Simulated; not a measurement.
The numbers below are computed, except where a source is named.
Task: The mean radii <r> (bohr) of the occupied orbitals of an atom or ion are listed with their occupations. Code: a radial shooting solver on a logarithmic mesh with Libxc functionals. Model: scalar-relativistic Kohn-Sham, PBEsol, spin-unpolarised, spherical densities, finite nucleus; Fermi nuclear charge, rms radius of each element as measured or else 0.836 A^(1/3) + 0.57 fm.

orbital  occ.      <r>
1s          2  0.01433
2s          2  0.05981
2p          6  0.05512
3s          2   0.1471
3p          6   0.1480
3d          1   0.1319

Name the element and its charge.

Result: Z = 89, actinium, charge +70: Ac70+ in [Ar] 3d1. The 1s radius gives Z: for a bare nucleus <r> = (2 gamma + 1)/(2Z) with gamma = sqrt(1 - (Z/c)^2), 0.01416 bohr for Z = 89, and screening makes it slightly larger (0.01433 here). The occupations add up to 19, and the charge is Z minus that.

Cost: the run behind this took 0.07 s (wall time) on one thread of Arm Neoverse V2. The host was shared with other jobs.
